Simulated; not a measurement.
The numbers below are computed, except where a source is named.
The xenon ion Xe3+, 51 electrons, occupied as [Kr] 4d10 5s2 5p3 (the NIST ground configuration).

Level of theory: scalar-relativistic Kohn-Sham, MS2 meta-GGA, spin-polarised, spherical densities, finite nucleus; open shells are filled with parallel spins first (spin-orbit coupling, left out, can overturn this in heavy ions); meta-GGA in the generalised Kohn-Sham scheme; Fermi nuclear charge, rms radius 4.7859 fm (a radial shooting solver on a logarithmic mesh with Libxc functionals).

Energy parts (Ry):
part                        energy
total                 -14889.13726
kinetic                15657.68638
electron-nucleus      -35912.14579
Hartree                 5735.90558
exchange-correlation    -370.58343

Orbitals (lengths in bohr, moments of r in powers of bohr):
| orbital | occ. | eigenvalue (Ry) | <r^2> |
|---|---|---|---|
| 1s up | 1 | -2531.272 | 0.0009631 |
| 1s down | 1 | -2531.261 | 0.0009631 |
| 2s up | 1 | -396.5701 | 0.01547 |
| 2s down | 1 | -396.5678 | 0.01547 |
| 2p up | 3 | -355.7155 | 0.01228 |
| 2p down | 3 | -355.7073 | 0.01228 |
| 3s up | 1 | -83.47461 | 0.1067 |
| 3s down | 1 | -83.46773 | 0.1067 |
| 3p up | 3 | -70.19400 | 0.1072 |
| 3p down | 3 | -70.18400 | 0.1072 |
| 3d up | 5 | -50.63205 | 0.09332 |
| 3d down | 5 | -50.62064 | 0.09330 |
| 4s up | 1 | -17.22750 | 0.5779 |
| 4s down | 1 | -17.21555 | 0.5788 |
| 4p up | 3 | -13.00611 | 0.6629 |
| 4p down | 3 | -12.99470 | 0.6623 |
| 4d up | 5 | -6.86067 | 0.8911 |
| 4d down | 5 | -6.83235 | 0.8789 |
| 5s up | 1 | -3.81580 | 3.487 |
| 5s down | 1 | -3.54537 | 3.434 |
| 5p up | 3 | -2.83180 | 4.470 |
| 5p down | 0 | -2.56795 | 4.576 |

The highest occupied level is 5p up at -38.529 eV. For comparison, the ionisation energy in NIST's Atomic Spectra Database is 42.2 eV (measured). In exact Kohn-Sham theory the highest level is minus the ionisation energy, but local and semilocal functionals leave it too shallow, through self-interaction and a potential that decays too fast; potentials with the right tail come closer. The electron density at the nucleus is 2.806e+05 e/bohr^3 (large components only).

The calculation behind this took 0.2 s on one thread (processor not recorded).
